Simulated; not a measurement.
The structure below was handed to an optimiser as a first guess. C2H8AlN (intended: SMILES NC[CH2][AlH2]), torsions set: N1-C2-C3-Al4 = 60 deg, H5-N1-C2-C3 = 180 deg, C2-C3-Al4-H11 = 0 deg.

```xyz
12

N     -1.0377    -0.1816    -1.2122
C      0.2461    -0.6867    -0.7308
C      0.8983     0.2961     0.2464
Al    -0.2652     0.6126     1.8436
H     -1.4485    -0.8795    -1.8744
H     -0.8742     0.7041    -1.7444
H      0.0830    -1.6646    -0.2274
H      0.9177    -0.8524    -1.6013
H      1.8700    -0.1076     0.6016
H      1.0710     1.2726    -0.2536
H     -1.6743    -0.1287     1.9629
H      0.2139     1.6157     2.9897
```
Charge 0, spin multiplicity 1.

The numbers are results of PBE0/def2-TZVP, restricted, not measurements.

After 20 energy evaluations the energy has fallen by 90.1 kJ/mol and it rearranges. Against the intended bonding: Newly counted as bonds: N1–Al4 (3.25 → 2.07 Å). The end point (C1): minimum.

Final geometry:
Distances (Å): N1–C2 1.502, N1–Al4 2.071, N1–H5 1.013, N1–H6 1.014, C2–C3 1.526, C2–H7 1.092, C2–H8 1.095, C3–Al4 2.004, C3–H9 1.090, C3–H10 1.094, Al4–H11 1.601, Al4–H12 1.600; angles (°): C2–N1–Al4 87.2, C2–N1–H5 113.9, C2–N1–H6 110.7, Al4–N1–H5 124.9, Al4–N1–H6 111.0, H5–N1–H6 107.6, N1–C2–C3 104.2, N1–C2–H7 106.4, N1–C2–H8 110.7, C3–C2–H7 110.5, C3–C2–H8 116.8, H7–C2–H8 107.7, C2–C3–Al4 89.0, C2–C3–H9 112.6, C2–C3–H10 111.3, Al4–C3–H9 120.9, Al4–C3–H10 113.7, H9–C3–H10 108.1, N1–Al4–C3 71.8, N1–Al4–H11 104.8, N1–Al4–H12 108.9, C3–Al4–H11 116.6, C3–Al4–H12 121.6, H11–Al4–H12 118.9.

The intended structure (SMILES NC[CH2][AlH2]) lies 81.2 kJ/mol higher at this level. Bonds are judged by distance (1.2 times the sum of covalent radii, 1.32 for bridging hydrogen, 1.5 where pieces are held stiffly; atoms across a flat four-ring of two O, N, S or halogen bridges, and doubly bridged s-block atoms, are not joined).
